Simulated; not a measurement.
Rn52+, 34 electrons, occupied as [Ar] 3d10 4s2 4p4 (the NIST ground configuration). Method: scalar-relativistic Kohn-Sham, BLYP, spin-polarised, spherical densities, finite nucleus; open shells are filled with parallel spins first (spin-orbit coupling, left out, can overturn this in heavy ions); Fermi nuclear charge, rms radius 5.6915 fm; computed with a radial shooting solver on a logarithmic mesh with Libxc functionals. Some entries of the table are withheld. Estimate them.

orbital  occ.  eigenvalue (Ry)  <1/r> (bohr^-1)  <r> (bohr)
1s up       1        -7453.098            109.2     0.01504
1s down     1        -7452.904            109.2     0.01504
2s up       1        -1526.603            25.74     0.06318
2s down     1        -1526.498            25.74     0.06318
2p up       3        -1326.862            22.21     0.05790
2p down     3        -1326.702            22.21     0.05790
3s up       1        -521.8863            9.681      0.1608
3s down     1        -521.7206            9.681      0.1608
3p up       3        -464.9320            8.678      0.1627
3p down     3        -464.7447            8.679      0.1627
3d up       5        -412.2979            8.110      0.1469
3d down     5        -412.1235            8.111      0.1468
4s up       1        -250.4866            4.716         (1)
4s down     1        -249.6772            4.720         (2)
4p up       3        -229.1518            4.330         (3)
4p down     1        -228.3380            4.332         (4)
4d up       0        -208.2553            4.059      0.3274
4d down     0        -207.4880            4.062      0.3273
5s up       0        -146.8496            2.756         (5)
5s down     0        -146.5037            2.746         (6)

Answer. 
(1) 4s up <r> (bohr): 0.3202
(2) 4s down <r> (bohr): 0.3201
(3) 4p up <r> (bohr): 0.3317
(4) 4p down <r> (bohr): 0.3317
(5) 5s up <r> (bohr): 0.5421
(6) 5s down <r> (bohr): 0.5436

The calculation behind this took 0.17 s of wall time on one thread (processor not recorded).
